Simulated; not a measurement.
Values are calculated unless marked as measured or tabulated.
Question: Coulomb parameter of the 4d shell of the molybdenum ion Mo3+ in the model configuration [Kr] 4d2 5s1, as a second difference U = [E(n + 1) + E(n - 1) - 2 E(n)] / (1)^2 with all orbitals relaxed. "Bare": the charge of the atom changes with n. "Screened": the 5s shell takes up the change at fixed total charge, which measures U(4d,4d) + U(5s,5s) - 2 U(4d,5s). Level of theory: scalar-relativistic Kohn-Sham, r2SCAN, spin-unpolarised, spherical densities, finite nucleus; meta-GGA in the generalised Kohn-Sham scheme; Fermi nuclear charge, rms radius 4.4091 fm (a radial shooting solver on a logarithmic mesh with Libxc functionals). Estimate both.

Answer: U(bare) = 13.022 eV, U(screened by 5s) = 1.140 eV, against the Slater integral F0(4d,4d) = 15.800 eV with frozen orbitals.

Run times: 5 timed runs behind this took 0.09 to 0.1 s of wall time each (median 0.1 s), on one thread of Intel Xeon Platinum 8375C. The hosts were shared with other jobs.
